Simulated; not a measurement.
Species: U77+. Configuration: [Ne] 3s2 3p3. Method: Dirac Kohn-Sham, PBE, spin-unpolarised, spherical densities, point nucleus; open shells are shared between the two j in proportion to 2j + 1; computed with a radial shooting solver on a logarithmic mesh with Libxc functionals. Some entries of the table are withheld. Estimate them.

orbital  occ.  eigenvalue (eV)  r(max) (bohr)
1s1/2       2              (1)            (2)
2s1/2       2              (3)        0.04827
2p1/2       2        -27879.34            (4)
2p3/2       4        -23964.61            (5)
3s1/2       2        -11458.75         0.1313
3p1/2       1              (6)            (7)
3p3/2       2              (8)            (9)

Answer. 
(1) 1s1/2 eigenvalue (eV): -123075.2
(2) 1s1/2 r(max) (bohr): 0.008108
(3) 2s1/2 eigenvalue (eV): -28569.02
(4) 2p1/2 r(max) (bohr): 0.03443
(5) 2p3/2 r(max) (bohr): 0.04323
(6) 3p1/2 eigenvalue (eV): -11206.73
(7) 3p1/2 r(max) (bohr): 0.1209
(8) 3p3/2 eigenvalue (eV): -10145.57
(9) 3p3/2 r(max) (bohr): 0.1363

The run behind this took 0.05 s on one thread (processor not recorded).
